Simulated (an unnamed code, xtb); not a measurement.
One start relaxed at several levels (xtb for GFN2-xTB, else the unnamed code in def2-TZVP; the unnamed code runs restricted): C2H10Si3 (intended: SMILES C1C[SiH2][SiH2][SiH2]1), positions of C2 and Si3 exchanged.

```xyz
15

C     -0.3434    -1.4334     0.0651
C      1.4544     0.6853    -0.3637
Si     1.0311    -0.9223     0.5128
Si    -0.5002     1.7137    -0.4203
Si    -1.6328    -0.0743     0.2139
H     -0.6479    -2.3013     0.6865
H     -0.2913    -1.7568    -0.9965
H      1.8103    -1.6809     0.2900
H      1.0189    -0.7358     1.6077
H      1.8984     0.3987    -1.7355
H      2.4585     1.4533     0.3868
H     -0.8459     2.1297    -1.7873
H     -0.5890     2.7857     0.5818
H     -2.0361     0.0729     1.6198
H     -2.7851    -0.3344    -0.6612
```
Charge 0, spin multiplicity 1.

Bonds are judged by distance (1.2 times the sum of covalent radii, 1.32 for bridging hydrogen, 1.5 where pieces are held stiffly; atoms across a flat four-ring of two O, N, S or halogen bridges, and doubly bridged s-block atoms, are not joined).

```csv
level,first stationary point,lowering from it (kcal/mol),final structure,point group,C–Si bonds (Å),Si–Si bonds (Å),C–H bonds (Å),lowest mode (cm⁻¹),"rough cost (core-s, shared machine)"
GFN2-xTB,minimum,0.0,C1[SiH2]C[SiH2][SiH2]1,Cs,1.906 to 1.916,2.314,1.088 to 1.090,66,-
PBE0-D3(BJ),minimum,0.0,C1[SiH2]C[SiH2][SiH2]1,Cs,___,___,___,71,700
```

Task: Estimate the withheld PBE0-D3(BJ) entries.

Result: 
- PBE0-D3(BJ), C–Si bonds (Å): 1.878 to 1.890
- PBE0-D3(BJ), Si–Si bonds (Å): 2.356
- PBE0-D3(BJ), C–H bonds (Å): 1.092 to 1.096

GFN2-xTB: The intended structure (SMILES C1C[SiH2][SiH2][SiH2]1) lies 2.82 kcal/mol higher at this level.
PBE0-D3(BJ): The intended structure (SMILES C1C[SiH2][SiH2][SiH2]1) lies 12.0 kcal/mol higher at this level.
